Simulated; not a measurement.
Reaction (redistribution): `[NH2][Zn][AlH][Cl]` + disiloxane → `[NH2][Zn][O][SiH3]` + `[SiH3][AlH][Cl]`

Computed with an electronic-structure code on PBE0-D4/def2-TZVP structures; ΔE is electronic, products minus reactants. CCSD(T)/CBS is the MP2 limit (def2-TZVPP, def2-QZVPP) plus CCSD(T) − MP2 in def2-TZVPP, frozen cores. Functionals use def2-TZVPP. Scalar relativity is left out up to krypton. Each species was taken in one conformer, which may not be the lowest.

```csv
level,ΔE (kcal/mol)
PBE0-D4,17.0
ωB97M-V,19.9
CCSD(T)/def2-SVP,11.9
SCS-MP2/def2-QZVPP,17.9
```

Question: What does CCSD(T)/CBS give? (An estimate is asked.)

Answer: the program gave: +17.2 kcal/mol. The listed levels differ from it by -0.2, 2.7, -5.3, 0.7 kcal/mol.

Largest T1 diagnostic among the species: 0.015.

At CCSD(T), def2-SVP lies −5.2 kcal/mol from the extrapolated value and def2-TZVPP −0.6 kcal/mol. From r2SCAN to r2SCAN0 (25 % exact exchange), in def2-TZVPP and without D4, ΔE moves by +0.9 kcal/mol.

Wall-clock times of runs on species here: PBE0-D4/def2-TZVP vibrational analysis (4 runs), 40 s to 2.1 min each. They ran on 2 to 4 threads of Arm Neoverse V1 or Arm Neoverse V2 (where recorded). Some shared hosts; development build.
